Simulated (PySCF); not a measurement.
GeO, charge -1, doublet, geometry from GFN2-xTB (a state made from the parent by changing its charge; the spin is typed, not shown lowest) (in this run its highest filled SCF level lies above zero, so its values depend strongly on the basis, on diffuse functions most of all); PBE0/6-31G (PySCF).

Starting point, a job that works:

The PySCF input:
```python
from pyscf import gto, scf, dft

mol = gto.M(
    atom='''
Ge   -0.000000   -0.000000   -0.342039
O     0.000000    0.000000    1.368155
''',
    basis='6-31g',
    charge=-1,
    spin=1,
    verbose=3,
)

mf = dft.UKS(mol)
mf.xc = 'pbe0'
mf.kernel()
```

It converges to -2151.50325 Eh.

Edit:
```diff
 mf.xc = 'pbe0'
+mf.max_cycle = 2
 mf.kernel()
```

Question: Predict the outcome of the edited job.

Answer: max_cycle is too small for the SCF. The run doesn't converge: `SCF not converged.`.

Edit:
```diff
 mf.xc = 'pbe0'
+mf.max_cycles = 200
+mf.conv_tol = 1e-2
 mf.kernel()
```

Question: What happens when this is run?

Answer: mf.max_cycles is no attribute (max_cycle is), and conv_tol is loose. The run ends without an error, but with the wrong result: -2151.50093 Eh against -2151.50325 Eh for the correct input (1.45 kcal/mol).

Edit:
```diff
     atom='''
-Ge   -0.000000   -0.000000   -0.342039
-O     0.000000    0.000000    1.368155
+Ge   -0.00000000   -0.00000000   -0.64635945
+O     0.00000000    0.00000000    2.58543777
 ''',
```

Question: Predict the outcome of the edited job.

Answer: Coordinates in bohr were typed where the program reads ångström. The run ends without an error, but with the wrong result: -2151.29492 Eh against -2151.50325 Eh for the correct input (130.7 kcal/mol). Signs: nuclear repulsion 41.92 Eh in place of 79.21 Eh; <S^2> 0.76 in place of 0.75.

Edit:
```diff
     spin=1,
+    max_memory=4,
 )
```

Question: What does the program do after this edit?

Answer: max_memory was typed in GB, but PySCF reads MB. The program accepts it and gives the same energy as the correct input, -2151.50325 Eh, so here the slip does no harm.
